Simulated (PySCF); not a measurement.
Molfile (atoms numbered from 1):
```
C4H11NO2Si2
     RDKit          3D

 20 19  0  0  0  0  0  0  0  0999 V2000
    4.1302    0.5383   -0.5075 C   0  0  0  0  0  0  0  0  0  0  0  0
    2.4964   -0.3920   -0.7462 Si  0  0  0  0  0  4  0  0  0  0  0  0
    1.4345    0.2109    0.3239 O   0  0  0  0  0  0  0  0  0  0  0  0
    0.0283    0.8354    0.8137 Si  0  0  0  0  0  4  0  0  0  0  0  0
   -1.1561    0.2387   -0.2818 N   0  0  0  0  0  0  0  0  0  0  0  0
   -2.3237   -0.2205   -0.2226 C   0  0  0  0  0  0  0  0  0  0  0  0
   -3.1546   -0.4574    0.9960 C   0  0  0  0  0  0  0  0  0  0  0  0
   -2.9630   -0.5907   -1.5283 C   0  0  0  0  0  0  0  0  0  0  0  0
   -4.0804   -1.0132   -1.6479 O   0  0  0  0  0  0  0  0  0  0  0  0
    4.5049    0.4314    0.5068 H   0  0  0  0  0  0  0  0  0  0  0  0
    4.0170    1.6013   -0.7033 H   0  0  0  0  0  0  0  0  0  0  0  0
    4.8919    0.1584   -1.1814 H   0  0  0  0  0  0  0  0  0  0  0  0
    1.9752   -0.2086   -2.1019 H   0  0  0  0  0  0  0  0  0  0  0  0
    2.6216   -1.8120   -0.4061 H   0  0  0  0  0  0  0  0  0  0  0  0
    0.0154    2.2777    0.5866 H   0  0  0  0  0  0  0  0  0  0  0  0
   -0.0436    0.4455    2.2206 H   0  0  0  0  0  0  0  0  0  0  0  0
   -3.2327   -1.5312    1.1645 H   0  0  0  0  0  0  0  0  0  0  0  0
   -2.7123    0.0164    1.8664 H   0  0  0  0  0  0  0  0  0  0  0  0
   -4.1627   -0.0835    0.8269 H   0  0  0  0  0  0  0  0  0  0  0  0
   -2.2916   -0.4343   -2.3910 H   0  0  0  0  0  0  0  0  0  0  0  0
  1  2  1  0
  2  3  1  0
  3  4  1  0
  4  5  1  0
  5  6  2  0
  6  7  1  0
  6  8  1  0
  8  9  2  0
  1 10  1  0
  1 11  1  0
  1 12  1  0
  2 13  1  0
  2 14  1  0
  4 15  1  0
  4 16  1  0
  7 17  1  0
  7 18  1  0
  7 19  1  0
  8 20  1  0
M  END
```

- coordinates at the GFN2-xTB level
- PBE0/pcSseg-1 with gauge-including orbitals
- code: PySCF
- gas phase, single conformer, no relativistic terms, rapidly exchanging positions averaged

Predict the 2D correlation tables (HSQC, COSY, HMBC).

Answers



HSQC (one-bond C–H):
```csv
δH,δC
9.20 (H20),199.6 (C8)
2.23 (H17/H18/H19),25.0 (C7)
0.38 (H10/H11/H12),0.1 (C1)
```

COSY cross peaks (H two or three bonds apart, from the bond graph; peaks can be absent where the dihedral angle is near 90°):
```csv
δH,δH
5.29 (H13/H14),0.38 (H10/H11/H12)
```

HMBC (two and three bonds, from the bond graph):
```csv
δH,δC
9.20 (H20),"179.4 (C6), 25.0 (C7)"
5.59 (H15/H16),179.4 (C6)
5.29 (H13/H14),0.1 (C1)
2.23 (H17/H18/H19),"199.6 (C8), 179.4 (C6)"
```

Scale: ¹H, ¹³C vs TMS (reference shieldings calculated alike).

Short H···H contacts in this conformer between protons four or more bonds apart (candidates for NOE cross peaks, intensity ∝ r⁻⁶): H16···H18 2.73 Å.

Shifts are as computed. Against solution values, carbons near 30 ppm lie about +3 ppm off and those near 130 ppm about +5 ppm. Of 1309 compounds with measured shifts, 239 miss one by over three times the rms of a fit or turn the order of signals round; such compounds aren't used in these exercises.

Cost: the PBE0/pcSseg-1 NMR shielding run behind this (20 atoms in its input) took 93 s (wall time) on one thread of Arm Neoverse N1, with a peak memory of 1 GiB. The host was shared with other jobs.
